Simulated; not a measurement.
Someone proposes this structure and relaxes it. C2H11NSi2 (intended: SMILES C[SiH2][SiH2]CN), every atom displaced at random, sigma 0.10 A.

```xyz
16

C     -2.8262     0.7481    -0.1959
Si    -1.1442    -0.0913    -0.7171
Si     0.3044    -0.0818     0.8586
C      1.9521    -0.5252     0.7957
N      2.6764     0.4007    -0.2811
H     -3.6133     0.5028    -1.0655
H     -3.1610    -0.1791     0.7361
H     -2.8101     1.5453     0.1478
H     -0.4888     0.9421    -1.7589
H     -1.2170    -1.3605    -1.3977
H      0.3944     1.2183     1.5461
H     -0.2538    -0.9668     1.9947
H      2.5752    -0.7283     1.3125
H      1.8938    -1.7519     0.0327
H      3.4939     0.1096    -0.5897
H      2.2243     0.2181    -1.4185
```
Charge 0, spin multiplicity 1.

Task: Does this structure survive relaxation with B3LYP (VWN5)/def2-TZVP, restricted, and what comes out?

Result: After 17 energy evaluations the energy has fallen by 180.8 kcal/mol and the intended bonds are there. Against the start: Newly counted as bonds: C1–H7 (1.36 → 1.09 Å), C4–H14 (1.45 → 1.10 Å), N5–H16 (1.24 → 1.01 Å). The end point (C1): minimum.

Final geometry:
Bond lengths (Å): C1–Si2 1.886, C1–H6 1.092, C1–H7 1.092, C1–H8 1.092, Si2–Si3 2.358, Si2–H9 1.490, Si2–H10 1.489, Si3–C4 1.901, Si3–H11 1.486, Si3–H12 1.490, C4–N5 1.469, C4–H13 1.094, C4–H14 1.101, N5–H15 1.014, N5–H16 1.013; angles (°): Si2–C1–H6 110.7, Si2–C1–H7 111.0, Si2–C1–H8 110.9, H6–C1–H7 108.0, H6–C1–H8 108.1, H7–C1–H8 108.0, C1–Si2–Si3 112.6, C1–Si2–H9 109.5, C1–Si2–H10 109.7, Si3–Si2–H9 109.6, Si3–Si2–H10 108.9, H9–Si2–H10 106.5, Si2–Si3–C4 112.7, Si2–Si3–H11 109.6, Si2–Si3–H12 108.6, C4–Si3–H11 109.8, C4–Si3–H12 108.2, H11–Si3–H12 107.7, Si3–C4–N5 111.5, Si3–C4–H13 106.6, Si3–C4–H14 109.2, N5–C4–H13 108.3, N5–C4–H14 114.6, H13–C4–H14 106.2, C4–N5–H15 111.2, C4–N5–H16 111.4, H15–N5–H16 107.1.

Another start of this set ends 0.48 kcal/mol lower at this level (NC[SiH2]C[SiH3]; C1). Bonds are judged by distance (1.2 times the sum of covalent radii, 1.32 for bridging hydrogen, 1.5 where pieces are held stiffly; atoms across a flat four-ring of two O, N, S or halogen bridges, and doubly bridged s-block atoms, are not joined).
